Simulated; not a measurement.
Harmonic frequencies (cm⁻¹) at PBE0-D4/def2-TZVP from the program: 84, 86, 127, 142, 176, 248, 328, 359, 452, 501, 504, 653, 737, 790, 835, 864, 900, 933, 938, 1574, 2165, 2199, 2222, 2230, 2450, 3606, 3708.

Each molecule was computed in one conformer, which needn't be the lowest.

Q: Which molecule is it?
A. `N[SiH]([SiH3])[SeH]`
B. `FB1CB(Cl)C1`
C. `C#COC[SiH3]`
D. `OCC1=CB1`

A: A.

Wall times of runs on species here: PBE0-D4/def2-TZVP vibrational analysis (4 runs), 2.4 to 3.9 min each. They ran on 2 to 4 threads of various Arm Neoverse and Intel Xeon processors (where recorded). Some shared hosts; development build.
